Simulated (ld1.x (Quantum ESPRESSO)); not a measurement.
Logarithmic derivatives: bismuth (Bi), PAW

| Property | Result |
| --- | --- |
| Element | bismuth (Bi) |
| Generator | ld1.x (Quantum ESPRESSO) 7.5 |
| Type | PAW |
| Functional | Wu–Cohen |
| Relativity | fully relativistic |
| Frozen core | [Xe] 4f14 |
| Valence charge | 15 |
| Reference configuration | 5d10 6s2 6p3 |
| Partial waves | 6s (bound): rcut 1.50, rcutus 2.00 bohr; 6s channel at 1.4 Ry: rcut 1.50, rcutus 2.00 bohr; 6p (bound): rcut 1.80, rcutus 2.15 bohr; 6p channel at 0.65 Ry: rcut 1.80, rcutus 2.15 bohr; 5d (bound): rcut 1.50, rcutus 1.60 bohr; 5d channel at 2.95 Ry: rcut 1.50, rcutus 1.60 bohr |
| Local potential | all-electron potential smoothed inside 1.95 bohr (lloc = -1) |
| Core correction | Bessel-smoothed model core inside 1.15 bohr |
| Augmentation charge | PSQ, inside the norm-conserving radii |

Open shells are filled in proportion to 2j + 1 (rel_dist='average').

The phase is arctan(r·u′/u) with u = r·R(r), unwrapped; energies in Ry, scanned from -4 to 5 Ry. A pole is an energy at which the radial function vanishes at the test radius. The pseudo phase is shifted by a multiple of π to meet the all-electron one at the reference energy, and phase errors are pseudo minus all-electron; the curves can meet again beyond the range given. Levels narrower than the energy grid can be missing from the lists of poles.

| channel | radius (bohr) | reference energy (Ry) | poles, all-electron | poles, pseudo | unbroken range about the reference energy with phases within 0.05 rad | phase error 1 Ry above the reference energy (rad) |
| --- | --- | --- | --- | --- | --- | --- |
| s | 2.34 | -1.06 | 0.97 | 0.96 | the whole range | -0.000 |
| p1/2 | 2.34 | -0.44 | 2.44 | 2.43 | below 4.7 | -0.000 |
| p3/2 | 2.34 | -0.30 | 3.41 | 3.49 | the whole range | +0.000 |
| d3/2 | 2.34 | -2.11 | -1.89 | -1.89 | the whole range | -0.000 |
| d5/2 | 2.34 | -1.89 | -1.63 | -1.63 | the whole range | -0.000 |

The ghost test of this file was not conclusive.

Phases in the p1/2 channel:

```csv
E (Ry),all-electron,pseudo
-4.00,1.316,1.315
-3.76,1.304,1.303
-3.52,1.291,1.290
-3.28,1.276,1.275
-3.04,1.258,1.257
-2.80,1.237,1.236
-2.56,1.211,1.211
-2.32,1.180,1.180
-2.08,1.141,1.140
-1.84,1.089,1.089
-1.60,1.021,1.020
-1.36,0.923,0.923
-1.12,0.779,0.779
-0.88,0.554,0.554
-0.64,0.206,0.206
-0.40,-0.247,-0.247
-0.16,-0.661,-0.661
0.08,-0.946,-0.946
0.32,-1.128,-1.128
0.56,-1.247,-1.247
0.80,-1.330,-1.330
1.04,-1.391,-1.391
1.28,-1.438,-1.438
1.52,-1.475,-1.475
1.76,-1.505,-1.506
2.00,-1.531,-1.532
2.24,-1.554,-1.554
2.48,-1.574,-1.575
2.72,-1.592,-1.594
2.96,-1.609,-1.611
3.20,-1.625,-1.629
3.44,-1.641,-1.646
3.68,-1.657,-1.664
3.92,-1.672,-1.683
4.16,-1.688,-1.704
4.40,-1.705,-1.730
4.64,-1.723,-1.764
4.88,-1.742,-1.814
```

The calculation behind this took 3.4 s on one thread (processor not recorded).
